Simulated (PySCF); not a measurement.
How methods differ on the ionisation energy of Po⁺

Po⁺ [Xe] 4f14 5d10 6s2 6p3 (4S) → Po²⁺ [Xe] 4f14 5d10 6s2 6p2 (3P), as a difference of total energies. Calculation: PySCF 2.14, in aug-cc-pwCVDZ-PP with ECP60MDF (6s5p4d1f, 48 functions); a scalar-relativistic core potential. Correlated levels: valence: 5s2 5p6 5d10 frozen; valence and next inner shell: nothing frozen outside the core potential. The calculations carry no spin-orbit coupling.

| method | ionisation energy (eV) |
| --- | --- |
| UHF | 17.463 |
| LDA | 18.035 |
| PBE | 17.827 |
| PBE0 | 17.927 |
| r2SCAN | 18.056 |
| HSE06 | 17.898 |
| wB97M-V | 17.783 |
| r2SCANh | 18.080 |
| B3LYP | 17.854 |
| MP2 (valence) | 17.734 |
| SCS-MP2 (valence) | 17.639 |
| MP2 (valence and next inner shell) | 17.910 |
| SCS-MP2 (valence and next inner shell) | 17.751 |

How much does correlation contribute at MP2 (valence and next inner shell)?

17.910 − (17.463) = 0.447 eV, measured against UHF.

Spin-orbit coupling is strong in these open shells (close to jj coupling). The scalar numbers leave it out and a first-order estimate fails, so it can dominate the gap to the real levels.

Errors of the correlated levels include the incompleteness of this basis and the frozen core.

For comparison: 19.3 ± 1.7 eV (semi-empirical (NIST evaluation); NIST Atomic Spectra Database, ionization energies).
